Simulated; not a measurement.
Total energies of Ti(C5H4CF3)Cl3 (C₆H₄Cl₃F₃Ti) from the program at HF/def2-TZVP, gas phase (1 Eh = 27.2114 eV = 2625.5 kJ/mol). The reference geometry is relaxed at PBE-D4/def2-SVP.

```tsv
atom	x (Å)	y (Å)	z (Å)
Ti1	-0.7048	1.3245	0.2789
C2	0.1273	-0.8737	-0.0099
C3	-0.6407	-2.0858	0.4379
F4	-1.9429	-2.0055	0.0862
F5	-0.1367	-3.2035	-0.1416
F6	-0.5685	-2.2510	1.7738
C7	0.0547	-0.2815	-1.3061
C8	0.9632	0.8107	-1.3270
C9	1.6132	0.8769	-0.0544
C10	1.1041	-0.1678	0.7585
H11	-0.6194	-0.5879	-2.1133
H12	1.1021	1.5157	-2.1558
H13	2.3377	1.6382	0.2564
H14	1.3579	-0.3727	1.8043
Cl15	-1.3939	0.8935	2.3313
Cl16	-2.5484	1.3160	-0.9370
Cl17	-0.1047	3.4540	0.3179
```

```tsv
state	geometry	energy (Eh)
charge 0 singlet	reference	-2755.20957
charge 1 doublet	reference	-2754.86910
charge -1 doublet	reference	-2755.31612
free Ti atom (triplet)	–	-848.39462
free C atom (triplet)	–	-37.69248
free F atom (doublet)	–	-99.41180
free H atom (doublet)	–	-0.49981
free Cl atom (doublet)	–	-459.47681
```

Single mean-field runs in def2-TZVP are fitted with def2-universal-jkfit.

**Question.** Work out the vertical ionisation energy to the doublet.

**Answer.** E(charge 1 doublet) − E(charge 0 singlet) = -2754.86910 − (-2755.20957) = 0.34047 Eh = 9.26 eV. For comparison, −ε of the highest occupied level is 10.54 eV at this level, 1.28 eV more.

**Question.** Work out the vertical electron affinity, to the doublet.

**Answer.** E(charge 0 singlet) − E(charge -1 doublet) = -2755.20957 − (-2755.31612) = 0.10655 Eh = 2.90 eV. The basis lacks diffuse functions, which makes affinities too small.

**Question.** Give the fundamental gap IE − EA, the Mulliken electronegativity (IE + EA)/2 and the hardness (IE − EA)/2.

**Answer.** From the values in Eh: IE − EA = 0.34047 − 0.10655 = 0.23392 Eh = 6.37 eV; (IE + EA)/2 = 6.08 eV; (IE − EA)/2 = 3.18 eV. The HOMO–LUMO gap of the same run is 11.32 eV, 4.95 eV larger than the fundamental gap.

**Question.** What is the binding energy per atom against free atoms?

**Answer.** Atoms: 1 × (-848.39462) + 6 × (-37.69248) + 3 × (-99.41180) + 4 × (-0.49981) + 3 × (-459.47681) = -2753.21457 Eh. Binding: -2753.21457 − (-2755.20957) = 1.99500 Eh = 54.29 eV, or 3.19 eV for each of 17 atoms (no zero-point energy, no counterpoise term).

Run times: 3 timed runs behind this (inputs of 17 atoms) took 1.8 to 4.7 s of wall time each, on one NVIDIA H100 GPU, with 2 threads of AMD EPYC 7R13. Launch command: `dft run in.yaml --threads 2 --pin off --events-out ev --progress --plain --max-ram 22528MiB --backend cuda --devices 0, --max-vram 18GiB`. The hosts and some GPUs were shared, and the program was a development build.
